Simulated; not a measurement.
Results of a calculation; reference values are marked as such.
Q: Isoelectronic series with 81 electrons, all held in the configuration [Hg] 6p1, which need not be the ground one along the series. Level of theory: Dirac Kohn-Sham, PBE, spin-unpolarised, spherical densities, finite nucleus; open shells fill j = l - 1/2 first; Fermi nuclear charge, rms radius of each element as measured or else 0.836 A^(1/3) + 0.57 fm (a radial shooting solver on a logarithmic mesh with Libxc functionals). Total energies (hartree) and orbital eigenvalues (eV):

ion    E (hartree)      6p1/2      6s1/2      5d5/2
Tl     -20283.5660    -2.8403    -9.1118   -14.0654
Pb+    -20922.4384   -10.9379   -18.8295   -27.2901
Bi2+   -21574.0739   -20.8956   -30.2915   -42.7662
Po3+   -22238.5389   -32.3506   -43.1906   -60.0925
At4+   -22916.1555   -45.1429   -57.3912   -79.0777
Rn5+   -23606.5101   -59.1797   -72.8109   -99.6045
Fr6+   -24310.5321   -74.4003   -89.4003  -121.5903
Ra7+   -25027.9840   -90.7631  -107.1215  -144.9766
Th9+   -26504.0340  -126.8045  -145.8633  -195.7793
Pa10+  -27263.5132  -146.4459  -166.8553  -223.1310
U11+   -28036.2638  -167.1515  -188.9055  -251.7523
Np12+  -28824.7230  -188.9137  -212.0234  -281.6200
Pu13+  -29626.6063  -211.7277  -236.1866  -312.7223
Am14+  -30444.1655  -235.5913  -261.4092  -345.0414
Cm15+  -31277.6168  -260.5041  -287.6924  -378.5654
Bk16+  -32126.0658  -286.4674  -315.0278  -413.2863
Cf17+  -32990.1125  -313.4842  -343.4212  -449.1942
Es18+  -33870.4238  -341.5591  -372.8812  -486.2804
Fm19+  -34766.9012  -370.6976  -403.4091  -524.5388
Md20+  -35680.3859  -400.9072  -435.0178  -563.9619
No21+  -36610.9912  -432.1959  -467.7128  -604.5445

Estimate the row of Ac8+.

A: E (hartree) -25759.3621; 6p1/2 -108.2383; 6s1/2 -125.9502; 5d5/2 -169.7176.

Run times: 22 timed runs behind this took 0.16 to 0.17 s of wall time each (median 0.17 s), on one thread (processor not recorded).
